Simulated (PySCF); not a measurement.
**Ac⁷⁰⁺ (actinium, charge +70) across methods**

[Ar] 3d1, 2D determinant. Computed with PySCF 2.14 in an uncontracted even-tempered set (17 s from 22 bohr⁻², ratio 2.5; 13 p from 29 bohr⁻², ratio 2.5; 7 d from 29 bohr⁻², ratio 2.5; 4 f from 100 bohr⁻², ratio 2.7; 3 g from 150 bohr⁻², ratio 2.7), with scalar relativity by spin-free X2C-1e.

| method | E (hartree) | mean ε 3p α (eV) | mean ε 3p β (eV) | mean ε 3d α (eV) | Σ⟨r²⟩ (bohr²) | ⟨S²⟩ |
| --- | --- | --- | --- | --- | --- | --- |
| r2SCAN | -20025.46 | -9005.7 | -8996.3 | -8304.2 | 0.2512 | 0.750 |
| BP86 | -20028.09 | -8997.9 | -8990.1 | -8297.8 | 0.2511 | 0.750 |
| revPBE | -20026.92 | -8997.0 | -8989.2 | -8297.0 | 0.2512 | 0.750 |
| PBE | -20025.93 | -8996.9 | -8989.0 | -8296.8 | 0.2512 | 0.750 |
| UHF | -20022.29456 | -9082.1 | -9065.4 | -8382.4 | 0.2513 | 0.750 |
| LDA | -20010.40 | -8993.9 | -8985.8 | -8292.5 | 0.2513 | 0.750 |

Problem. Estimate the same row for PBE0.

Solution. E (hartree) = -20025.25; mean ε 3p α (eV) = -9018.7; mean ε 3p β (eV) = -9008.6; mean ε 3d α (eV) = -8318.5; Σ⟨r²⟩ (bohr²) = 0.2512; ⟨S²⟩ = 0.750.

Spin-orbit coupling, absent here, splits the open shell strongly.
